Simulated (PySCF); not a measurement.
A species of formula C5H12O3Si has this rotational fingerprint, computed with PBE0/pcSseg-1 in PySCF (dipole) on a GFN2-xTB geometry, gas phase:

| Item | Value |
| --- | --- |
| Rotational constants | A = 2193, B = 1004, C = 879.9 MHz |
| Dipole components | \|μa\| = 2.29 D, \|μb\| = 0.25 D, \|μc\| = 0.26 D |
| Inertial defect | -159.53 u·Å² |
| κ | -0.81 |

Problem. Which candidate fits, each taken in the one conformer that was computed?
A. `[CH3:1][O:2][CH2:3][SiH2:4][CH2:5][C:6](=[O:7])[O:8][CH3:9]` with C1–O2–C3–Si4 -68°, O2–C3–Si4–C5 -159°, C3–Si4–C5–C6 -59°, Si4–C5–C6–O7 -90°, C5–C6–O8–C9 -177°
B. `[CH2:1]=[C:2]([O:3][SiH2:4][OH:5])[O:6][CH:7]([CH3:8])[CH3:9]` with C1–C2–O3–Si4 -179°, C2–O3–Si4–O5 -179°, O3–Si4–O5–H -179°, C1–C2–O6–C7 3°, C2–O6–C7–C8 -160°
C. `[CH3:1][O:2][C:3](=[O:4])[CH2:5][SiH2:6][CH2:7][CH2:8][OH:9]` with C1–O2–C3–O4 1°, O2–C3–C5–Si6 84°, C3–C5–Si6–C7 174°, C5–Si6–C7–C8 173°, Si6–C7–C8–O9 63°
D. `[CH3:1][CH2:2][O:3][SiH:4]1[O:5][CH2:6][CH2:7][CH2:8][O:9]1` with C1–C2–O3–Si4 176°, C2–O3–Si4–O5 -78°, O3–Si4–O5–C6 -143°, Si4–O5–C6–C7 45°, O5–C6–C7–C8 -60°, C6–C7–C8–O9 62°
E. `[CH3:1][CH2:2][O:3][CH2:4][C@H:5]1[O:6][CH2:7][SiH2:8][O:9]1` with C1–C2–O3–C4 180°, C2–O3–C4–C5 -170°, O3–C4–C5–O6 -67°, C4–C5–O6–C7 83°, C5–O6–C7–Si8 25°, O6–C7–Si8–O9 -5°, C7–Si8–O9–C5 -15°
F. `[CH3:1][C@@H:2]1[O:3][CH2:4][O:5][SiH2:6][C@@H:7]([CH3:8])[O:9]1` with C1–C2–O3–C4 179°, C2–O3–C4–O5 90°, O3–C4–O5–Si6 -51°, C4–O5–Si6–C7 30°

Solution. E. It is CCOC[C@H]1OC[SiH2]O1, an asymmetric top, point group C1. The candidates at the same level (rigid rotor, commonest isotopes):

| SMILES | A (MHz) | B (MHz) | C (MHz) | μa (D) | μb (D) | μc (D) | Δ (u·Å²) | point group | rotor |
| --- | --- | --- | --- | --- | --- | --- | --- | --- | --- |
| COC(=O)C[SiH2]CCO | 3531 | 492.3 | 486.7 | 0.73 | 1.16 | 2.46 | -131.36 | C1 | near-prolate asymmetric top |
| C[C@@H]1OCO[SiH2][C@@H](C)O1 | 1697 | 1502 | 878.2 | 0.93 | 0.89 | 0.07 | -58.78 | C1 | asymmetric top |
| CCO[SiH]1OCCCO1 | 3243 | 781.8 | 704.9 | 1.16 | 0.93 | 0.27 | -85.28 | C1 | near-prolate asymmetric top |
| C=C(O[SiH2]O)OC(C)C | 2517 | 746.2 | 632.0 | 1.44 | 2.45 | 0.33 | -78.32 | C1 | asymmetric top |
| CCOC[C@H]1OC[SiH2]O1 | 2193 | 1004 | 879.9 | 2.29 | 0.25 | 0.26 | -159.53 | C1 | asymmetric top |
| COC[SiH2]CC(=O)OC | 2210 | 710.1 | 609.8 | 0.20 | 0.92 | 0.45 | -111.59 | C1 | asymmetric top |

`C[C@@H]1OCO[SiH2][C@@H](C)O1` has B 50 % too high; `COC(=O)C[SiH2]CCO` has A 61 % too high; `C=C(O[SiH2]O)OC(C)C` has C 28 % too low; `COC[SiH2]CC(=O)OC` has C 31 % too low; `CCO[SiH]1OCCCO1` has A 48 % too high. No structure here is proved a minimum.

Time and hardware: 6 timed runs behind this (PBE0/pcSseg-1 NMR shielding; inputs of 21 atoms) needed 37 s to 1.8 min of wall time each (median 43 s), on one thread of various Arm Neoverse and Intel Xeon processors. The hosts were shared, so the times are rough.
